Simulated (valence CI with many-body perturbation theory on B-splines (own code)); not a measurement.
**Rn73+: calculated level list**

Method: configuration interaction combined with many-body perturbation theory (CI+MBPT): three valence electrons over a frozen Dirac-Fock core [Ne], a basis of 11 s, 11 p, 10 d, 8 f, 5 g, 2 h functions for each j, with the one-electron correlation potential Σ1 (screened to all orders), the two-electron term Σ2, the three-electron term Σ3, Breit, model QED; selected single and double excitations, second order for the rest, scaled by the run's own slope (own B-spline code, finite nucleus).

No measured spectrum was set against this ion. As an estimate, large intervals hold to a few tenths of a per cent, small ones and those within an open d or f shell to about a per cent.

Levels 91 to 135 of 156, with energies above the lowest level, (3s^2 3p1/2) J=1/2. "Leading %" is the weight of the configuration and term that name the level; weights of strongly mixed levels are sums over their largest components and can fall short. In the jj column 3d3/2^4 stands for four electrons in 3d with j = 3/2. Lifetimes count E1, E2, E3, M1 and M2 decay at the calculated energies, and are blank where another channel may lead or the interval is too uncertain; long ones can be off by a factor of two.

```
No.  Configuration  Term     J  E (eV)  Leading %      g  Lifetime                 Leading jj
 91         3p2 3d    4D   5/2  2962.6         27  1.145   48.3 fs       3p3/2^2 3d3/2 (98 %)
 92         3p2 3d    4P   1/2  2964.3         50  1.720   46.5 fs       3p3/2^2 3d3/2 (99 %)
 93         3p2 3d    2F   7/2  2965.2         43  1.087   50.1 fs       3p3/2^2 3d3/2 (99 %)
 94         3p2 3d    2D   3/2  2989.9         70  0.836   49.1 fs       3p3/2^2 3d3/2 (99 %)
 95         3p2 3d    2F   7/2  3102.5         51  1.232   67.6 fs      3p3/2^2 3d5/2 (100 %)
 96         3p2 3d    4F   9/2  3102.5         64  1.236   70.0 fs      3p3/2^2 3d5/2 (100 %)
 97         3p2 3d    2P   1/2  3118.7         61  1.128   63.3 fs       3p3/2^2 3d5/2 (99 %)
 98         3p2 3d    2D   5/2  3140.2         74  1.193   67.0 fs      3p3/2^2 3d5/2 (100 %)
 99         3p2 3d    2P   3/2  3151.7         46  1.194   61.8 fs       3p3/2^2 3d5/2 (99 %)
100         3p2 3d    2D   5/2  3156.0         52  1.181   62.9 fs       3p3/2^2 3d5/2 (98 %)
101         3p 3d2   4F°   3/2  3206.1         30  0.884   50.8 fs      3p3/2 3d3/2^2 (100 %)
102         3p 3d2   4F°   5/2  3214.9         34  0.970   52.8 fs       3p3/2 3d3/2^2 (98 %)
103         3p 3d2   2G°   7/2  3215.8         35  1.023   54.6 fs       3p3/2 3d3/2^2 (98 %)
104         3p 3d2   4D°   1/2  3216.2         71  0.228   50.5 fs       3p3/2 3d3/2^2 (99 %)
105         3p 3d2   2P°   3/2  3248.2         36  1.339   51.0 fs       3p3/2 3d3/2^2 (98 %)
106         3p 3d2   4G°   9/2  3349.4         59  1.160   79.1 fs  3p3/2 3d3/2 3d5/2 (100 %)
107         3p 3d2   4F°   7/2  3356.3         32  1.192   75.3 fs  3p3/2 3d3/2 3d5/2 (100 %)
108         3p 3d2   2H°  11/2  3369.7         68  1.130   86.8 fs   3p3/2 3d3/2 3d5/2 (98 %)
109         3p 3d2   4P°   5/2  3371.5         49  1.413   73.6 fs  3p3/2 3d3/2 3d5/2 (100 %)
110         3p 3d2   2S°   1/2  3372.6         42  1.632   70.4 fs  3p3/2 3d3/2 3d5/2 (100 %)
111         3p 3d2   4D°   3/2  3372.7         45  1.096   70.8 fs   3p3/2 3d3/2 3d5/2 (99 %)
112         3p 3d2   2F°   5/2  3373.2         44  1.064   72.7 fs  3p3/2 3d3/2 3d5/2 (100 %)
113         3p 3d2   2G°   7/2  3379.5         40  1.096   76.9 fs   3p3/2 3d3/2 3d5/2 (99 %)
114         3p 3d2   2G°   7/2  3393.9         39  1.111   73.2 fs   3p3/2 3d3/2 3d5/2 (97 %)
115         3p 3d2   2D°   5/2  3396.1         51  1.170   70.7 fs   3p3/2 3d3/2 3d5/2 (98 %)
116         3p 3d2   2P°   3/2  3400.6         37  1.256   68.6 fs   3p3/2 3d3/2 3d5/2 (98 %)
117         3p 3d2   2G°   9/2  3400.8         72  1.067   76.7 fs   3p3/2 3d3/2 3d5/2 (99 %)
118         3p 3d2   2D°   3/2  3412.0         55  1.082   70.7 fs   3p3/2 3d3/2 3d5/2 (98 %)
119         3p 3d2   2F°   5/2  3418.3         70  0.942   71.4 fs   3p3/2 3d3/2 3d5/2 (99 %)
120         3p 3d2   2P°   1/2  3424.0         75  0.677   69.8 fs   3p3/2 3d3/2 3d5/2 (98 %)
121            3d3    2D   3/2  3480.7         42  0.739   54.7 fs             3d3/2^3 (99 %)
122         3p 3d2   4G°  11/2  3512.3         68  1.197    144 fs       3p3/2 3d5/2^2 (98 %)
123         3p 3d2   2D°   5/2  3526.6         49  1.208    126 fs       3p3/2 3d5/2^2 (99 %)
124         3p 3d2   2F°   7/2  3528.9         50  1.220    132 fs       3p3/2 3d5/2^2 (99 %)
125         3p 3d2   4F°   9/2  3532.7         54  1.202    125 fs      3p3/2 3d5/2^2 (100 %)
126         3p 3d2   2P°   1/2  3551.6         67  0.949    115 fs       3p3/2 3d5/2^2 (99 %)
127         3p 3d2   2F°   7/2  3569.4         53  1.161    114 fs       3p3/2 3d5/2^2 (99 %)
128         3p 3d2   2P°   3/2  3573.5         68  1.274    122 fs       3p3/2 3d5/2^2 (99 %)
129         3p 3d2   2D°   5/2  3573.5         60  1.149    112 fs       3p3/2 3d5/2^2 (99 %)
130         3p 3d2   2P°   3/2  3590.8         51  1.246    109 fs       3p3/2 3d5/2^2 (98 %)
131            3d3    4F   5/2  3631.7         79  1.050   79.5 fs      3d3/2^2 3d5/2 (100 %)
132            3d3    4P   3/2  3640.1         38  1.146   77.6 fs      3d3/2^2 3d5/2 (100 %)
133            3d3    2H   9/2  3642.1         50  1.014   86.6 fs      3d3/2^2 3d5/2 (100 %)
134            3d3    2G   7/2  3644.3         51  1.020   82.9 fs       3d3/2^2 3d5/2 (99 %)
135            3d3    4P   1/2  3647.7         56  1.769   76.4 fs      3d3/2^2 3d5/2 (100 %)
```

Where two levels of one J and parity lie close, their mixing, g and order are uncertain.

Timing: a run of the calculation behind this took 37 s (wall time) on one thread of AMD EPYC 9B45 (Zen 5). The host was shared with other jobs.
